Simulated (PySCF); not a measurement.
CH5F2GaO, neutral, multiplicity 1. Atoms are numbered in the order given.

```xyz
10

Ga     0.3993    -0.5489     0.2921
H      1.2561    -1.7383    -0.1975
F      1.1071     0.8340     1.1621
F     -1.3032    -0.7411     0.7246
C     -1.2834     1.0491    -1.6881
O      0.0416     0.8454    -1.1936
H     -2.0113     1.0690    -0.8654
H     -1.5130     0.2032    -2.3471
H     -1.3182     1.9781    -2.2740
H      0.3408     1.6114    -0.6736
```
Charge 0, spin multiplicity 1.

Coordinates come from a PBE0-D3(BJ)/def2-SVP optimisation. The structure was generated by enumeration; whether it is a known compound was not checked.

These are C-PCM-B3LYP/def2-SVP in PySCF 2.14.0 values and carry that method's errors.

The values are the electrostatic part of the solvation free energy, E(continuum) − E(gas) at the gas-phase geometry, in a cavity of scaled van der Waals radii (PySCF's table); cavitation and dispersion terms are not included. A continuum can't describe solvent molecules that bind to the metal. In vacuum the orbital gap is 9.18 eV. The dipole moment in vacuum is 3.89 D.

Computed values in water (ε = 78.36), methanol (ε = 32.61), acetone (ε = 20.49):
```json
[
 {"solvent": "water", "ε": "78.36", "ΔG(elec) (kcal/mol)": "-9.6", "dipole (D)": "4.44", "gap (eV)": "9.23"},
 {"solvent": "methanol", "ε": "32.61", "ΔG(elec) (kcal/mol)": "-9.4", "dipole (D)": "4.43", "gap (eV)": "9.24"},
 {"solvent": "acetone", "ε": "20.49", "ΔG(elec) (kcal/mol)": "-9.2", "dipole (D)": "4.42", "gap (eV)": "9.24"}
]
```
